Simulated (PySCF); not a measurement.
Bonds: Ti1-C2 2.007 Å, Ti1-Cl6 2.168 Å, Ti1-Cl7 2.166 Å, Ti1-Cl8 2.167 Å. C2 carries H3, H4, H5.

Geometry: PBE0-D3(BJ)/def2-SVP; GIAO shifts from PySCF 2.14.0 with density-fitted response routines, gas phase, non-relativistic, averaged over equivalent atoms.

At PBE/pcSseg-1 (pcSseg-2 on Ti) (177 basis functions, 67 s wall time (60 s CPU) on 1 thread of an AMD EPYC, shared host):
```tsv
atoms	δ (ppm)
Ti1	436.2
C2	91.3
H3/H4/H5	3.19
Cl6/Cl7/Cl8	822.1
```

Shifts are taken against calculated references (same method and geometry level): ⁴⁹Ti (σref -987.14) vs TiCl4; TMS for ¹³C (σref 180.03) and ¹H (σref 31.20); ³⁵Cl (σref 933.68) against HCl.

Task: Predict the values at PBE0/pcSseg-1 (pcSseg-2 on Ti) on the same geometry.

Result: 
```csv
atoms,δ at PBE0/pcSseg-1 (pcSseg-2 on Ti),change
Ti1,463.5,+27.3
C2,100.5,+9.2
H3/H4/H5,3.12,-0.07
Cl6/Cl7/Cl8,783.1,-39.0
```

Shifts are taken against calculated references (same method and geometry level): ⁴⁹Ti (-940.31 ppm) vs TiCl4; TMS for ¹³C (184.41 ppm), ¹H (31.27 ppm); ³⁵Cl (943.27 ppm) vs HCl.

The largest change is at Cl6/Cl7/Cl8 (chlorine bonded to Ti). Cost: 177 basis functions, 65 s wall time on 1 thread of an AMD EPYC, shared host.
